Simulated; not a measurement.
The numbers below are computed, except where a source is named.
All-electron atom: Cm in [Rn] 5f7 6d1 7s2 (the NIST ground configuration).

Level of theory: scalar-relativistic Kohn-Sham, PW91, spin-unpolarised, spherical densities, point nucleus (a radial shooting solver on a logarithmic mesh with Libxc functionals).

Energy parts (hartree):
total: -31228.0654
kinetic: 37518.5223
electron-nucleus: -79766.9721
Hartree: 11532.7672
exchange-correlation: -512.3828

Orbitals (lengths in bohr, moments of r in powers of bohr):
| orbital | occ. | eigenvalue (hartree) | <1/r> |
|---|---|---|---|
| 1s | 2 | -4740.471 | 133.4 |
| 2s | 2 | -901.1660 | 31.43 |
| 2p | 6 | -735.9690 | 25.51 |
| 3s | 2 | -230.7359 | 11.53 |
| 3p | 6 | -185.3891 | 9.880 |
| 3d | 10 | -148.8511 | 9.118 |
| 4s | 2 | -60.35684 | 5.041 |
| 4p | 6 | -45.58516 | 4.376 |
| 4d | 10 | -31.69053 | 3.952 |
| 4f | 14 | -17.28801 | 3.613 |
| 5s | 2 | -13.76042 | 2.307 |
| 5p | 6 | -9.09737 | 1.974 |
| 5d | 10 | -4.44963 | 1.652 |
| 5f | 7 | -0.25110 | 1.091 |
| 6s | 2 | -2.06186 | 0.9861 |
| 6p | 6 | -0.95514 | 0.7690 |
| 6d | 1 | -0.07547 | 0.4121 |
| 7s | 2 | -0.16806 | 0.3277 |

The highest occupied level is 6d at -2.054 eV. The density falls to 0.001 e/bohr^3 at r = 5.20 bohr.

Cost: the calculation behind this took 0.28 s of wall time on one thread (processor not recorded).
